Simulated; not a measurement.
Values are calculated unless marked as measured or tabulated.
Ar11+, configuration 1s1 2s2 2p(1/2: 2, 3/2: 2) (not the ground configuration).

Level of theory: Dirac Kohn-Sham, relativistic LDA (MacDonald-Vosko exchange, VWN5 correlation), spin-unpolarised, spherical densities, finite nucleus; Fermi nuclear charge, rms radius 3.4274 fm (a radial shooting solver on a logarithmic mesh with Libxc functionals).

Energy parts (eV):
| part | energy |
|---|---|
| total | -9310.271 |
| kinetic | 9364.770 |
| electron-nucleus | -20308.466 |
| Hartree | 2047.413 |
| exchange-correlation | -413.988 |

Orbitals (lengths in bohr, moments of r in powers of bohr; <r^-3> diverges for s and p1/2; r(max) is where P^2 peaks):
orbital  occ.  eigenvalue (eV)  <r^-3>   r(max)      <r^4>  small-component weight
1s1/2       1        -3679.133       -  0.05557  0.0002324                4.22e-03
2s1/2       2        -651.5696       -   0.3168    0.04713                8.15e-04
2p1/2       2        -604.6834       -   0.2509    0.03307                8.14e-04
2p3/2       2        -601.5082   170.4   0.2526    0.03373                8.09e-04

The highest occupied level is 2p3/2 at -601.51 eV. The electron density at the nucleus is 2433 e/bohr^3. Summed over all electrons, <r^2> = 0.8616 bohr^2, which gives a Langevin (diamagnetic) susceptibility term of -0.682 x 10^-6 cm^3/mol.

Run time: the calculation behind this took 0.04 s on one thread (processor not recorded).
